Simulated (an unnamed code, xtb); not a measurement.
PBE against PBE0 for tellurium hexafluoride (SMILES F[Te](F)(F)(F)(F)F), multiplicity 1. Each level is taken at its own relaxed geometries (xtb for GFN2-xTB; the unnamed code for the rest; where no basis is named, def2-TZVP with def2 ECPs; DFT functionals carry a dispersion term only where D3 is named).

The structure compared is the lowest at PBE0 among those that both levels reach and that pass the checks made (modes over 15 cm⁻¹, clear bonding, no singlet with degenerate open orbitals and, where defined, T1 under 0.022 for singlets or 0.03 for open shells and <S²> within 0.1 of the pure value). Its geometry at PBE0:

```xyz
7

F      1.0178    -1.4206    -0.5428
Te     0.0000     0.0000     0.0000
F      1.2863     1.1527    -0.6045
F     -1.2863    -1.1527     0.6045
F     -0.8112     0.0453    -1.6397
F      0.8113    -0.0453     1.6397
F     -1.0178     1.4206     0.5428
```
Charge 0, spin multiplicity 1.

```
quantity                               GFN2-xTB    PBE   PBE0  PBE − PBE0
-------------------------------------  --------  -----  -----  ----------
mean F–Te bond (Å)                        1.881  1.865  1.830      +0.036
highest mode (cm⁻¹)                         478    684    749         -65
harmonic zero-point energy (kcal/mol)      6.02   8.87   9.64       -0.78
```

The ab initio and DFT runs are restricted. Only some starts were tried; other isomers or loose complexes may lie lower. Modes are matched by rank, not by symmetry. 

PBE0 is itself an approximate functional, so these are differences between two approximations. Differences are taken before rounding.
Bonds are judged by distance (1.2 times the sum of covalent radii, 1.32 for bridging hydrogen, 1.5 where pieces are held stiffly; atoms across a flat four-ring of two O, N, S or halogen bridges, and doubly bridged s-block atoms, are not joined).
